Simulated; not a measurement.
Stepwise reaction of trimethyl borate with ammonia, as a gas-phase model of exchange steps in deposition or etching. ΔE in kJ/mol.

Program: an electronic-structure code. Geometries: PBE0-D4/def2-TZVP. ΔE: electronic, gas phase. CCSD(T)/CBS is the MP2 limit (def2-TZVPP, def2-QZVPP) plus CCSD(T) − MP2 in def2-TZVPP, frozen cores. This one scheme is used for every species. DFT in def2-TZVPP. B3LYP here is the variant with VWN-RPA as its local correlation; programs differ in this. One conformer a species, not always the lowest.

```json
{"step": "1", "reaction": "`COB(OC)OC` + NH₃ → `COB(N)OC` + CH₃OH", "PBE-D4": "33.3", "B3LYP-D4": "37.9", "ωB97M-V": "37.3", "CCSD(T)/CBS": "38.4"}
{"step": "2", "reaction": "`COB(N)OC` + NH₃ → `COB(N)N` + CH₃OH", "PBE-D4": "36.3", "B3LYP-D4": "39.8", "ωB97M-V": "39.3", "CCSD(T)/CBS": "39.8"}
```

Task: Give the row of step 3, `COB(N)N` + NH₃ → `NB(N)N` + CH₃OH. (An estimate is asked.)

Result: the program gave:
```json
{"step": "3", "reaction": "`COB(N)N` + NH₃ → `NB(N)N` + CH₃OH", "PBE-D4": "38.0", "B3LYP-D4": "40.4", "ωB97M-V": "39.9", "CCSD(T)/CBS": "39.7"}
```

Task: By hand: ΔE of the 3 steps together at CCSD(T)/CBS.

Result: (38.4) + (39.8) + (39.7) = 117.9 kJ/mol, or 39.3 kJ/mol a step.

In ΔE the steps differ by no more than 1.4 kJ/mol. All are uphill at CCSD(T)/CBS. PBE-D4 differs from CCSD(T)/CBS by -5.1 to -1.7 kJ/mol a step. Isolated molecules leave out the surface, adducts and barriers. Largest T1 diagnostic: 0.012.

Wall-clock times of runs on species here (4 to 16 atoms): PBE-D4/def2-TZVPP single point (6 runs), 1.1 to 4.3 s each on 2 to 8 threads, plus one NVIDIA H100 GPU for one of the runs; PBE0-D4/def2-TZVP vibrational analysis (5 runs), 7.5 s to 3.2 min each on 2 to 8 threads, plus one NVIDIA H100 GPU for one of the runs. They ran on various AMD EPYC and Arm Neoverse processors (where recorded). Some hosts and some GPUs were shared with other jobs. The program was a development build.
